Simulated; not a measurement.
Candidate structures and what became of them. BiH3. Multiplicity 1 throughout.

The numbers are results of frozen-core CCSD(T)/def2-TZVP with def2 ECPs, restricted as run, not measurements.

```
                               start                                                                                                           first stationary point                                final structure  point group  ΔE (kcal/mol)
-  ---------------------------------  -------------------------------------------------------------------------------------------------------------------------------  ---------------------------------------------  -----------  -------------
A                           T-shaped                                                                                                                          minimum  same bonds, pyramidal, angles summing to 271°          C3v            0.0
B                    trigonal planar  first-order saddle (D3h; trigonal planar; against the end: Bi–H 1.70 against 1.79 Å; sorted bond angles differing by up to 30°)  same bonds, pyramidal, angles summing to 271°          C3v            0.0
C  pyramidal, angles summing to 284°                                                                                                                          minimum  same bonds, pyramidal, angles summing to 271°          C3v            0.0
```

A symmetric start tends to keep its symmetry and may stop on a saddle point; such points were followed down their imaginary modes. ΔE is the electronic energy of the final structure above the lowest one found. Bonds are judged by distance (1.2 times the sum of covalent radii, 1.32 for bridging hydrogen, 1.5 where pieces are held stiffly; atoms across a flat four-ring of two O, N, S or halogen bridges, and doubly bridged s-block atoms, are not joined). A few starts can't show that the lowest structure is among them.
Frozen orbitals beyond the core potentials: 4. Spin–orbit coupling is left out, which matters for heavy atoms.
A: The run left the plane of its flat start without a push: numerical noise or an electronic solution of lower symmetry broke it.
